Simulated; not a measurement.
All-electron atom: U3+ in [Rn] 5f(5/2: 3, 7/2: 0) (the NIST ground configuration). Method: Dirac Kohn-Sham, BLYP, spin-unpolarised, spherical densities, finite nucleus; Fermi nuclear charge, rms radius 5.8571 fm; computed with a radial shooting solver on a logarithmic mesh with Libxc functionals.

Normalised radial functions P(r) = r R(r) (large component), r in bohr:

r	5d3/2
0.001772	0.0002
0.002383	0.0005
0.003204	0.0009
0.004307	0.0019
0.005791	0.0037
0.007723	0.0073
0.01038	0.0147
0.01396	0.0292
0.01877	0.0565
0.02524	0.1052
0.03393	0.1848
0.04525	0.2941
0.06084	0.4186
0.0818	0.4890
0.11	0.3945
0.1479	0.0545
0.1988	-0.4281
0.2651	-0.6959
0.3565	-0.4069
0.4793	0.3827
0.6444	1.0992
0.8663	1.2168
1.155	0.8250
1.553	0.3548
2.089	0.0938
2.808	0.0138
3.775	0.0010
5.076	0.0000

5d3/2: eigenvalue -125.34 eV, 2 radial nodes at r = 0.153, 0.420 bohr, <r> = 0.869 bohr, 90 % of the charge inside 1.26 bohr.

Time and hardware: the run behind this took 0.26 s of wall time on one thread (processor not recorded).
